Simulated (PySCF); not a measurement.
Compound: C₃H₈SSi.
Numbering: `[SiH3:1][S:2][CH:3]1[CH2:4][CH2:5]1` (hydrogens: H6, H7, H8 on Si1; H9 on C3; H10, H11 on C4; H12, H13 on C5)

Computed geometry: GFN2-xTB, gas phase.

**Question.** Give the optimised bond lengths and angles.

**Answer.** 
```csv
bond,length (Å)
Si1–S2,2.141
S2–C3,1.803
"C3–C4, C3–C5",1.495
C4–C5,1.498
"Si1–H6, Si1–H7, Si1–H8",1.456
C3–H9,1.081
"C4–H10, C5–H13",1.079
"C4–H11, C5–H12",1.080
```

Bonds in one row agree within 0.01 Å and their mean is given. A selection of angles:
```csv
angle,degrees
S2–Si1–H6,108.4
S2–Si1–H8,103.4
H6–Si1–H7,110.0
H6–Si1–H8,113.3
Si1–S2–C3,99.5
S2–C3–C4,119.5
S2–C3–C5,118.4
S2–C3–H9,112.0
C4–C3–C5,60.1
C4–C3–H9,119.1
C3–C4–C5,59.9
C3–C4–H10,117.8
C3–C4–H11,118.2
C5–C4–H10,117.7
C5–C4–H11,119.0
H10–C4–H11,114.0
```

Dihedral angles: Si1–S2–C3–C4 78° (synclinal); S2–C3–C4–C5 108° (anticlinal); S2–C3–C5–C4 -110° (anticlinal). The mirror-image conformer, all signs reversed, is as good.

The 3-membered ring C3–C4–C5 has internal angles of 59.9° to 60.1°. All 3 C–C bonds measure 1.494 to 1.498 Å. Si1 (SiH3 silicon) is distorted tetrahedral (angles from 103.4° to 113.4°).

Point group: C1 (no symmetry element, even within 0.4 Å). No GFN2-xTB frequencies stand behind this structure, so it isn't proved a minimum. One conformer, not necessarily the lowest.

Time and hardware: the PBE0/pcSseg-1 NMR shielding run behind this (13 atoms in its input) took 12 s (wall time) on one thread (processor not recorded).
